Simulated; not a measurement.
Consider the hydrogenolysis of the Si–N bond: `C[SiH](N)N` + H₂ → `C[SiH2]N` + NH₃.

Gas-phase electronic energies from the program, PBE0-D4/def2-TZVP geometries. CBS: MP2 limit from def2 TZ/QZ plus the TZ coupled-cluster correction, frozen cores. This one scheme is used for every species. Functionals use def2-TZVPP. Each species was taken in one conformer, which may not be the lowest.

Problem. Is it downhill or uphill in electronic energy at CCSD(T)/CBS, and by how much? (An estimate is asked.)

Solution. The program gave: Uphill: ΔE = +46.5 kJ/mol.

Problem. What do these levels give: PBE-D4, revPBE-D4, PBE0-D4, PBE-QIDH, CCSD/def2-TZVPP, SCS-MP2/def2-QZVPP? (Best estimate.)

Solution. The program gave: PBE-D4 42.6, revPBE-D4 46.8, PBE0-D4 42.1, PBE-QIDH 43.7, CCSD/def2-TZVPP 40.9, SCS-MP2/def2-QZVPP 47.0 kJ/mol.

Largest T1 diagnostic among the species: 0.009.

Leaving LDA and LC-ωPBE aside and taking each functional with its dispersion term where it has one, the values, not all of them listed here, spread over 7.1 kJ/mol, from HSE06-D4 to r2SCAN-D4. LDA lies +11.3 kJ/mol from PBE without D4. At CCSD(T), def2-SVP lies −16.3 kJ/mol from the extrapolated value and def2-TZVPP −2.7 kJ/mol. In def2-TZVPP, CCSD(T) changes the Hartree–Fock value by +12.4 kJ/mol (the triples alone add +2.9 kJ/mol) and MP2 changes it by +19.1 kJ/mol.

Wall-clock times of runs on species here (2 to 12 atoms): LC-wPBE/def2-TZVPP single point, 0.75 s on 2 threads; PBE0-D4/def2-TZVP vibrational analysis (4 runs), 0.15 s to 1.8 min each on 2 to 4 threads. They ran on AMD EPYC 7R13 or Arm Neoverse V2 (where recorded). Some hosts were shared, so the times are rough. The program was a development build.
